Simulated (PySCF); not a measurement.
Induced dipoles and field energies

Species: C4H12AlN.
SMILES with atom numbers: `[NH3+:1][AlH2-:2][CH:3]1[CH2:4][CH2:5][CH2:6]1` (hydrogens: H7, H8, H9 on N1; H10, H11 on Al2; H12 on C3; H13, H14 on C4; H15, H16 on C5; H17, H18 on C6)

Geometry (PBE0-D3(BJ)/def2-SVP, Å), atoms numbered from 1 in this order:
```xyz
18
C4H12AlN angstrom
N      2.8379    0.0887   -0.4895
Al     1.1668    0.6044    0.6370
C     -0.2885   -0.2866   -0.4018
C     -1.5197    0.6075   -0.7102
C     -2.1989    0.0132    0.5363
C     -1.2355   -1.1829    0.4409
H      3.6893    0.4738   -0.0781
H      2.9563   -0.9239   -0.5453
H      2.7723    0.4435   -1.4446
H      1.6086   -0.0744    2.0305
H      1.2932    2.2068    0.5212
H      0.1466   -0.7878   -1.2897
H     -2.0431    0.2938   -1.6302
H     -1.3865    1.7018   -0.7494
H     -1.9855    0.6220    1.4311
H     -3.2827   -0.1798    0.5037
H     -1.6794   -1.9982   -0.1566
H     -0.8596   -1.6152    1.3835
```

Level: wB97X-D/def2-SVPD (PySCF); nuclei fixed, core orbitals frozen in the response. Permanent dipole (4.156, -1.507, -3.152) D (1 au = 2.5417 D). Static polarisability (au):

```
x   97.55  2.41  0.60
y    2.41 83.61 -1.35
z    0.60 -1.35 81.84
```

Only the terms in μ and α are kept: μ(F) = μ + αF and ΔE = −μ·F − ½ F·αF.

Question: A field of 0.001 au (0.051 V/Å) is applied along each axis in both senses. Find the induced dipole, the size of the total dipole and the two energy terms.

Answer: 
```tsv
field along	induced x (D)	induced y (D)	induced z (D)	total size (D)	−μ·F (kJ/mol)	−½F·αF (kJ/mol)
+x	0.248	0.006	0.002	5.619	-4.293	-0.128
−x	-0.248	-0.006	-0.002	5.245	+4.293	-0.128
+y	0.006	0.213	-0.003	5.381	+1.557	-0.110
−y	-0.006	-0.213	0.003	5.486	-1.557	-0.110
+z	0.002	-0.003	0.208	5.314	+3.256	-0.107
−z	-0.002	0.003	-0.208	5.551	-3.256	-0.107
```

Question: For the field (-0.0001, 0.0008, -0.0008) au, what is the induced dipole, and what angle does it make with the field?

Answer: αF = (-0.021, 0.172, -0.169) D, at 0.5° to the field. The polarisability along this direction, F·αF/F², is 83.95 au, against a mean of 87.67 au.

Question: Which field along μ doubles the dipole in that direction (linear response)?

Answer: The polarisability along the dipole is 89.19 au, so F = 2.1361 au / 89.19 au = 0.0240 au = 1.23 V/Å; higher-order terms are ignored.

Question: What field makes μF equal to kT at 200 K?

Answer: kT = 0.6334 × 10⁻³ Eh, so F = 0.000297 au = 1.52 MV/cm.

Question: Induction energy −ᾱe²/2R⁴ of a unit charge at 6 Å, the molecule taken as a point?

Answer: R = 11.34 bohr, so the energy is −87.7/(2 × 11.34⁴) Eh = -6.96 kJ/mol. The charge–dipole term at its most favourable orientation, −μe/R², is -43.6 kJ/mol.

Isolated species at its PBE0-D3(BJ)/def2-SVP geometry (one conformer only).

wB97X-D is run here without its empirical dispersion term; that term would change no orbital, density or response property at a fixed geometry.

The TDDFT wB97X-D/def2-SVPD run behind this (18 atoms in its input) took 3.4 min of wall time on one thread (processor not recorded).
